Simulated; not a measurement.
`[BH2][SnH]([CH3])[SiH3]` + `[OH][In]([SH])[Br]` → `[SiH3][O][In]([SH])[Br]` + `[BH2][SnH2][CH3]`  (cleavage of the Si–Sn bond)

Calculated with an electronic-structure code (gas phase, PBE0-D4/def2-TZVP geometries, no zero-point term in ΔE). CBS: MP2 limit from def2 TZ/QZ plus the TZ coupled-cluster correction, frozen cores. Functionals use def2-TZVPP. B3LYP here is the variant with VWN-RPA as its local correlation; programs differ in this. def2 core potentials past Kr. For Br, In, Sn outer-core shells are correlated without core-valence functions, which leaves a few kJ/mol of doubt a bond. Scalar relativity is left out up to krypton. One conformer a species, not always the lowest.

```tsv
level	ΔE (kJ/mol)
B3LYP	-66.8
HF/CBS(def2)	-102.3
```

Q: What does CCSD(T)/CBS give? (Estimate.)

A: Computed: -67.4 kJ/mol. The listed levels differ from it by 0.6, -34.9 kJ/mol.

Largest T1 diagnostic among the species: 0.013.

In def2-TZVPP, CCSD(T) changes the Hartree–Fock value by +27.8 kJ/mol (the triples alone add +4.0 kJ/mol) and MP2 changes it by +27.7 kJ/mol. From PBE to PBE0 (25 % exact exchange), in def2-TZVPP and without D4, ΔE moves by −10.5 kJ/mol.

CCSD(T)/CBS has its own doubt, a few kJ/mol and more with outer-core shells, so smaller differences from it don't rank the levels.

Wall times of runs on species here (6 to 13 atoms): PBE0-D4/def2-TZVPP single point (4 runs), 3.2 to 8.5 s each on 2 to 4 threads; PBE0-D4/def2-TZVP vibrational analysis, 2.4 min on 2 threads. They ran on various AMD EPYC, Arm Neoverse and Intel Xeon processors. The hosts were shared, and the program was a development build.
